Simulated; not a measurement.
Geometry optimisation, DFT PBE-D3(BJ), scalar-relativistic, plane waves, PAW.

The input (input.yaml):

```yaml
crystal:
  lattice:
    - [11.518769, 0.0, 0.0]
    - [3.83959, 6.650365, 0.0]
    - [0.0, 0.0, 19.578765]
  atoms:
    - { symbol: H, position: [0.1111111, 0.1666667, 0.0510757] }
    - { symbol: H, position: [0.4444444, 0.1666667, 0.0510757] }
    - { symbol: H, position: [0.7777778, 0.1666667, 0.0510757] }
    - { symbol: H, position: [0.1111111, 0.6666667, 0.0510757] }
    - { symbol: H, position: [0.4444444, 0.6666667, 0.0510757] }
    - { symbol: H, position: [0.7777778, 0.6666667, 0.0510757] }
    - { symbol: Si, position: [0.1111111, 0.1666667, 0.1276894] }
    - { symbol: Si, position: [0.4444444, 0.1666667, 0.1276894] }
    - { symbol: Si, position: [0.7777778, 0.1666667, 0.1276894] }
    - { symbol: Si, position: [0.1111111, 0.6666667, 0.1276894] }
    - { symbol: Si, position: [0.4444444, 0.6666667, 0.1276894] }
    - { symbol: Si, position: [0.7777778, 0.6666667, 0.1276894] }
    - { symbol: Si, position: [-0.1111111, 0.3333333, 0.1677201] }
    - { symbol: Si, position: [0.2222222, 0.3333333, 0.1677201] }
    - { symbol: Si, position: [0.5555556, 0.3333333, 0.1677201] }
    - { symbol: Si, position: [-0.1111111, 0.8333333, 0.1677201] }
    - { symbol: Si, position: [0.2222222, 0.8333333, 0.1677201] }
    - { symbol: Si, position: [0.5555556, 0.8333333, 0.1677201] }
    - { symbol: Si, position: [-0.1111111, 0.3333333, 0.2878124] }
    - { symbol: Si, position: [0.2222222, 0.3333333, 0.2878124] }
    - { symbol: Si, position: [0.5555556, 0.3333333, 0.2878124] }
    - { symbol: Si, position: [-0.1111111, 0.8333333, 0.2878124] }
    - { symbol: Si, position: [0.2222222, 0.8333333, 0.2878124] }
    - { symbol: Si, position: [0.5555556, 0.8333333, 0.2878124] }
    - { symbol: Si, position: [0.0, 0.0, 0.3278432] }
    - { symbol: Si, position: [0.3333333, 0.0, 0.3278432] }
    - { symbol: Si, position: [0.6666667, 0.0, 0.3278432] }
    - { symbol: Si, position: [0.0, 0.5, 0.3278432] }
    - { symbol: Si, position: [0.3333333, 0.5, 0.3278432] }
    - { symbol: Si, position: [0.6666667, 0.5, 0.3278432] }
    - { symbol: Cl, position: [0.3333333, 0.0, 0.4381668] }
    - { symbol: Cl, position: [0.6666667, 0.0, 0.4381668] }
    - { symbol: Cl, position: [0.0, 0.5, 0.4381668] }
    - { symbol: Cl, position: [0.3333333, 0.5, 0.4381668] }
    - { symbol: Cl, position: [0.6666667, 0.5, 0.4381668] }
    - { symbol: In, position: [0.4991107, 0.5006758, 0.5203988] }
basis:
  ecutwfc: 420.0
kpoints:
  mp_grid: { grid: [2, 2, 1] }
hamiltonian:
  xc: pbe
  dispersion: d3bj
  pseudopotentials: { kind: paw, paw: { folder: soft_1 } }
scf:
  occupations: { method: gaussian, width: 0.05 }
  lower_state_search: "off"
relax:
  f_tol: 0.03
  max_steps: 60
  adjacent_minimum: "off"
  constraints: [{ sites: [0, 1, 2, 3, 4, 5, 6, 7, 8, 9, 10, 11] }]
```

Run as:

```bash
$ dft run input.yaml --threads 4 --pin off --max-ram 10240MiB --backend cpu --events-out ev --progress --plain --runs-dir out
```

Problem. Where does it end, and by what steps?

Solution. The forces met the threshold. Limits of this set-up: thin slab, slab without dipole correction. After 12 steps the energy has fallen by 1.168 eV; In36 moved furthest, 1.09 Å. Joined: Cl32–In36 (3.70 → 2.88 Å).

```tsv
step	energy less start (eV)	largest force component (eV/Å)	accepted
0	0.0000	1.700	yes
1	-0.8239	0.800	yes
2	-1.0356	0.230	yes
3	-1.0603	0.066	yes
4	-1.0628	0.039	yes
5	-1.0656	0.048	yes
6	-1.0723	0.080	yes
7	-1.0955	0.116	yes
8	-1.1168	0.142	yes
9	-1.1458	0.106	yes
10	-1.1627	0.057	yes
11	-1.1671	0.040	yes
12	-1.1676	0.018	yes
```

```xyz
36
Lattice="11.5188 0.0000 0.0000 3.8396 6.6504 0.0000 0.0000 0.0000 19.5788" Properties=species:S:1:pos:R:3
H 1.920 1.108 1.000
H 5.759 1.108 1.000
H 9.599 1.108 1.000
H 3.840 4.434 1.000
H 7.679 4.434 1.000
H 11.519 4.434 1.000
Si 1.920 1.108 2.500
Si 5.759 1.108 2.500
Si 9.599 1.108 2.500
Si 3.840 4.434 2.500
Si 7.679 4.434 2.500
Si 11.519 4.434 2.500
Si -0.002 2.216 3.277
Si 3.838 2.216 3.250
Si 7.681 2.217 3.252
Si 1.919 5.543 3.278
Si 5.758 5.545 3.282
Si 9.601 5.538 3.242
Si 0.039 2.049 5.625
Si 3.817 2.211 5.598
Si 7.674 2.229 5.609
Si 2.073 5.598 5.625
Si 5.616 5.650 5.633
Si 9.592 5.542 5.590
Si -0.010 0.004 6.851
Si 3.802 -0.022 6.336
Si 7.731 -0.031 6.256
Si 1.882 3.348 6.317
Si 5.732 3.388 6.258
Si 9.667 3.290 6.251
Cl 3.852 -0.018 8.439
Cl 7.709 -0.091 8.421
Cl 1.912 3.320 8.416
Cl 5.627 3.415 8.420
Cl 9.700 3.341 8.417
In 7.630 2.248 10.099
```

Whether the end is a true minimum wasn't checked by a vibrational analysis.

Run time: 2.1 min on 4 threads of Arm Neoverse V1, with other jobs on the host, peak memory 3.3 GiB.
